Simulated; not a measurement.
Values are calculated unless marked as measured or tabulated.
All-electron atom: Rf2+ in [Rn] 5f14 7s2 (the NIST ground configuration). Level of theory: non-relativistic Kohn-Sham, PBEsol, spin-polarised, spherical densities, point nucleus; relativity is left out, which matters for an element this heavy (a radial shooting solver on a logarithmic mesh with Libxc functionals).

Radial electron density D(r) = 4 pi r^2 rho(r):

r (bohr),D(r) (e/bohr)
0.002757,43.89
0.003209,54.16
0.003766,66.48
0.004419,80.02
0.005186,94.17
0.006037,107.3
0.007085,119.6
0.008314,129.1
0.009757,134.6
0.01145,135.7
0.01333,133.2
0.01564,129.1
0.01836,126.9
0.02154,130.6
0.02508,141.6
0.02943,160.2
0.03454,180.8
0.04053,195.2
0.04756,197.1
0.05537,188.0
0.06497,176.0
0.07625,173.6
0.08948,184.4
0.1042,196.7
0.1222,194.2
0.1434,171.5
0.1683,146.5
0.1975,141.0
0.23,151.1
0.2699,151.0
0.3167,122.6
0.3717,81.99
0.4327,58.84
0.5077,57.40
0.5958,61.57
0.6992,55.60
0.8206,41.36
0.9553,28.59
1.121,19.82
1.315,14.20
1.544,9.572
1.797,5.797
2.109,3.058
2.475,1.696
2.904,1.172
3.408,0.8763
3.968,0.5716
4.656,0.2756
5.464,0.09610
6.412,0.02339
7.465,0.004148
8.76,0.0004222

D(r) has 5 maxima, at r = 0.0110, 0.0450, 0.111, 0.251, 0.596 bohr, and minima at 0.0182, 0.0727, 0.188, 0.472 bohr, inside which lie 1.88, 11.43, 31.44, 62.07 electrons.

Timing: the run behind this took 0.24 s of wall time on one thread (processor not recorded).
